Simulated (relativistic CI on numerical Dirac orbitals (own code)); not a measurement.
**Cn75+: sensitivity of the levels to the model**

Base calculation: Dirac-Coulomb-Breit CI, orbitals from a KLI potential per configuration, model QED (radiative potential, 1s self-energy scaled to tabulated hydrogen-like ionisation energies up to Z = 110 and extrapolated), unscaled Slater integrals.

CI space (outside the closed core [Ar] 3d10): 4s2 4p6 4d, 4s2 4p6 4f, 4s2 4p5 4d2, 4s2 4p5 4d 4f, 4s 4p6 4d2, 4s 4p6 4d 4f, 4s2 4p6 5s, 4s2 4p6 5p, 4p6 4d3, 4p5 4d4, 4p5 4d3 4f, 4s 4p6 4f2, 4s 4p5 4f3, 4p6 4f3. Double excitations out of closed p, d and f shells are left out; levels of such configurations are missing from the list, as are those of other unlisted configurations, and high levels can miss mixing partners.

Variants: (1) P86 correlation estimate; (2) Breit term removed. Shifts of the energy above 4s2 4p6 4d 2D_3/2, in eV, for the lowest level and the first level of each name with at least 55 % of one term (blank where a level changes its place among those of its configuration and J or its character, or is not in the variant):

| Level | Base | Δ(1) | Δ(2) |
| --- | --- | --- | --- |
| 4s2 4p6 4d 2D_3/2 | 0.000 | 0.000 | 0.000 |
| 4s2 4p6 4d 2D_5/2 | 163.825 | +0.001 | +2.477 |
| 4s2 4p5 4d2 4D°_1/2 | 305.104 | +0.227 | +1.215 |
| 4s2 4p5 4d2 4G°_9/2 | 463.468 | +0.228 | +4.220 |
| 4s2 4p5 4d2 2H°_11/2 | 471.670 | +0.228 | +4.719 |
| 4s2 4p5 4d2 2G°_9/2 | 486.196 | +0.228 | +4.252 |
| 4s2 4p5 4d2 2P°_1/2 | 518.551 | +0.228 | +3.627 |
| 4s2 4p6 4f 2F°_5/2 | 547.871 | +1.300 | +4.049 |
| 4s2 4p6 4f 2F°_7/2 | 572.392 | +1.922 | +5.563 |
| 4s2 4p5 4d2 4G°_11/2 | 626.405 | +0.228 | +6.872 |
| 4s2 4p5 4d 4f 4G_5/2 | 802.637 | +2.288 | +5.070 |
| 4s2 4p5 4d 4f 4D_1/2 | 821.100 | +2.288 | +4.965 |

At this charge energies of transitions that change n are usually good to better than 1 %, and those within a shell (Δn = 0) to a few per cent.

Ionisation energy from the two ground configurations alone: base 5892.09 eV; P86 correlation estimate 5894.1 eV; Breit term removed 5898.88 eV.

LS names give the leading component of a level, which can be under half, so a name can repeat, a term be missing and a line seem to break the LS rules.

Cost: 3 timed runs behind this took 2 to 2.4 s of wall time each, on one thread of Arm Neoverse N1. The hosts were shared with other jobs, which can slow a run.
